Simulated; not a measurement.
WS2(NMe2)2 (C₄H₁₂N₂S₂W) was relaxed with PBE-D4 (def2-SVP) in these states: charge +1 doublet, charge -1 doublet, neutral singlet. The geometries follow in no particular order.

In the def2 sets W takes a core potential; there is no spin–orbit coupling.

A:

Cartesian coordinates in Å:
```
W 1.1425 -0.1498 0.6589
S 2.6824 1.3471 0.7790
S 1.7191 -1.9119 1.7462
N 0.7985 -0.5882 -1.2548
C 0.5929 -1.9265 -1.7898
C 0.7958 0.4695 -2.2594
H -0.3773 -1.9691 -2.3345
H 0.6028 -2.6852 -0.9889
H 1.3916 -2.1627 -2.5297
H 0.8536 1.4704 -1.7932
H 1.6704 0.3487 -2.9385
H -0.1244 0.3997 -2.8798
N -0.5739 0.5524 1.3851
C -1.6190 -0.3623 1.8322
C -0.8874 1.9618 1.5754
H -1.7314 -0.2966 2.9385
H -1.3801 -1.4089 1.5682
H -2.5924 -0.0752 1.3777
H -0.0648 2.6076 1.2236
H -1.8235 2.2162 1.0289
H -1.0753 2.1631 2.6549
```

B:

```xyz
21

W    -0.662    0.069    1.280
S    -2.468    1.308    1.618
S     0.055   -1.057    3.050
N     0.727    1.209    0.401
C     1.667    1.994    1.172
C     0.598    1.679   -0.962
H     2.682    1.998    0.694
H     1.767    1.572    2.191
H     1.352    3.066    1.272
H    -0.079    1.014   -1.536
H     0.171    2.715   -1.012
H     1.589    1.709   -1.490
N    -0.800   -1.202   -0.259
C     0.364   -1.778   -0.899
C    -2.006   -1.960   -0.515
H     0.607   -2.795   -0.494
H     1.251   -1.134   -0.733
H     0.217   -1.894   -2.006
H    -2.875   -1.459   -0.044
H    -2.206   -2.047   -1.615
H    -1.950   -3.006   -0.112
```

C:

```xyz
21

W    -0.060   -0.606   -1.193
S     1.692   -1.303   -2.262
S    -1.907   -0.990   -2.259
N     0.102    1.322   -0.894
C    -0.968    2.307   -0.974
C     1.372    1.891   -0.461
H    -1.164    2.769    0.023
H    -1.902    1.840   -1.336
H    -0.689    3.128   -1.674
H     2.163    1.116   -0.427
H     1.706    2.687   -1.166
H     1.284    2.346    0.553
N    -0.124   -1.499    0.547
C    -1.345   -1.484    1.345
C     0.995   -2.135    1.230
H    -1.655   -2.523    1.607
H    -2.177   -1.013    0.786
H    -1.197   -0.921    2.296
H     1.886   -2.162    0.578
H     1.256   -1.591    2.169
H     0.733   -3.182    1.513
```

**Question.** Judge from the bond lengths which geometry belongs to which state (an estimate).

**Answer.** A is the charge +1 doublet (W1–S3 2.149 Å, W1–S2 2.151 Å, W1–N4 1.993 Å); B is the charge -1 doublet (W1–S3 2.217 Å, W1–S2 2.217 Å, W1–N4 2.000 Å); C is the neutral singlet (W1–S3 2.166 Å, W1–S2 2.167 Å, W1–N4 1.957 Å).

At PBE-D4/def2-SVP the highest occupied level of the relaxed charge -1 doublet lies above zero (up to 0.94 eV). By energy differences its removal costs 1.25 eV (each at its own geometry, to the charge 0 singlet, at PBE0-D4/def2-TZVP).

Time and hardware: 3 timed runs behind this (PBE-D4/def2-SVP relaxation; inputs of 21 atoms) took 24 to 81 s of wall time each, on one NVIDIA H100 GPU, with 2 threads of AMD EPYC 7R13. Launch command: `dft run in.yaml --threads 2 --pin off --events-out ev --progress --plain --max-ram 20480MiB --backend cuda --devices 0, --max-vram 18GiB`. The hosts and some GPUs were shared with other jobs. The program was a development build.
